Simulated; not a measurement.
Species: Cl. Configuration: [Ne] 3s2 3p5 (the NIST ground configuration). All-electron calculation, scalar-relativistic Kohn-Sham, SCAN, spin-polarised, spherical densities, finite nucleus; open shells are filled with parallel spins first; meta-GGA in the generalised Kohn-Sham scheme; Fermi nuclear charge, rms radius 3.3654 fm. Program: a radial shooting solver on a logarithmic mesh with Libxc functionals.

Unscreened Slater integrals over Kohn-Sham orbitals (eV). They are taken over the spin-up orbitals.

F0(3p,3p): 13.594
F2(3p,3p): 6.7499
F0(3p,3s): 14.652
G1(3p,3s): 9.5838
F0(3p,2p): 18.736
F2(3p,2p): 2.9574
G0(3p,2p): 1.1458
G2(3p,2p): 1.1410
F0(3s,3s): 15.973
F0(3s,2p): 21.332
G1(3s,2p): 1.4907
F0(2p,2p): 61.459
F2(2p,2p): 28.537

Derived for the open shells (J is the average intra-shell exchange parameter used in DFT+U). 3p: J = F2/5 = 1.350 eV.

The calculation behind this took 0.17 s on one thread (processor not recorded).
